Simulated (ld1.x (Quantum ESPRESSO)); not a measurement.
**Building the ultrasoft potential for iridium (Ir) (PBE, scalar-relativistic).**

ld1.x (Quantum ESPRESSO) 7.5 was run on this input:

```
&input
   title='Ir', zed=77., rel=1, dft='PBE', iswitch=3,
   config='[Xe] 4f14 5d7 6s2 6p0',
   nld=3, rlderiv=3.55, eminld=-3.0, emaxld=5.0, deld=0.02
 /
 &inputp
   pseudotype=3, tm=.true., lloc=-2, rcloc=1.60,
   nlcc=.true., rcore=1.30,
   file_pseudopw='Ir.UPF', file_wfcaegen='ae.wfc', file_wfcncgen='nc.wfc', file_beta='beta', file_chi='chi', file_wfcusgen='us.wfc'
 /
6
6S  1  0   2.00   0.00  1.55  2.05  0.0
6S  1  0   0.00   0.45  1.55  2.05  0.0
6P  2  1   0.00   0.00  2.70  3.25  0.0
6P  2  1   0.00   0.40  2.70  3.25  0.0
5D  3  2   7.00   0.00  1.70  2.30  0.0
5D  3  2   0.00   1.05  1.70  2.30  0.0
 &test
   configts(1)='5d7 6s2 6p0'
 /
```

Command:

```bash
ld1.x < Ir.in > Ir.out
```

Output (shortened: banner, matrices, multipoles, cross overlaps and the repeated all-electron block are left out):

```
[... start of the log left out ...]
      Wfc-us  6S rcutus= 2.026  Estimated cut-off energy=    11.02 Ry

      Wfc   6P  rcut= 2.668  Using Troullier-Martins method
      Wfc-us  6P rcutus= 3.258  Estimated cut-off energy=     6.97 Ry

      Wfc   6P  rcut= 2.668  Using Troullier-Martins method
      Wfc-us  6P rcutus= 3.258  Estimated cut-off energy=     7.86 Ry

      Wfc   5D  rcut= 1.701  Using Troullier-Martins method
      Wfc-us  5D rcutus= 2.296  Estimated cut-off energy=    22.29 Ry

      Wfc   5D  rcut= 1.701  Using Troullier-Martins method
      Wfc-us  5D rcutus= 2.296  Estimated cut-off energy=    38.77 Ry

       Warning: n=1, l=0 expected 0 nodes, found 1
       Setting wfc to zero for this iteration
       (This warning will only be printed once per wavefunction)

       Zero norm: self consistency problem; state:  2 (l=  0, j=0.0)

     ------------------- End of pseudopotential generation -------------------

     Computing logarithmic derivative in   3.53412

       Warning: n=3, l=2 expected 0 nodes, found 1
       Setting wfc to zero for this iteration
       (This warning will only be printed once per wavefunction)

       Zero norm: self consistency problem; state:  1 (l=  2, j=0.0)

 %%%%%%%%%%%%%%%%%%%%%%%%%%%%%%%%%%%%%%%%%%%%%%%%%%%%%%%%%%%%%%%%%%%%%%%%%%%%%%
     Error in routine chargeps (1):
     negative rho
 %%%%%%%%%%%%%%%%%%%%%%%%%%%%%%%%%%%%%%%%%%%%%%%%%%%%%%%%%%%%%%%%%%%%%%%%%%%%%%

     stopping ...
```

The run stopped because the pseudo-density turned negative during the self-consistent test, most likely because a state had been found with a wrong node count and its wave set to zero before.

The run took about 0.53 s on one core of a shared server CPU.
